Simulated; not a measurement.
Ta3+, 70 electrons, occupied as [Xe] 4f14 5d2. Calculated with a radial shooting solver on a logarithmic mesh with Libxc functionals: scalar-relativistic Kohn-Sham, r2SCAN, spin-unpolarised, spherical densities, finite nucleus; meta-GGA in the generalised Kohn-Sham scheme; Fermi nuclear charge, rms radius 5.3507 fm.

Radial electron density D(r) = 4 pi r^2 rho(r):

r (bohr)  D(r) (e/bohr)
0.001628          15.08
0.002172          22.67
0.002897          33.18
0.003895          47.28
0.005195          63.60
0.006928          80.41
0.009241          93.90
0.01232           99.65
0.01644           96.10
0.02192           89.13
0.02924           91.74
0.039             111.2
0.05202           132.0
0.06994           126.6
0.09328           105.1
0.1244            109.3
0.1659            121.8
0.2213            90.42
0.2952            61.10
0.3937            72.04
0.5251            63.32
0.7004            34.00
0.9341            18.87
1.246             11.94
1.675             5.241
2.234             1.509
2.98             0.3145
3.974           0.04277
5.301          0.002519

D(r) has 4 maxima, at r = 0.0126, 0.0577, 0.161, 0.426 bohr, and minima at 0.0243, 0.104, 0.302 bohr, inside which lie 1.91, 11.04, 29.86 electrons.

Time and hardware: the run behind this took 0.15 s on one thread (processor not recorded).
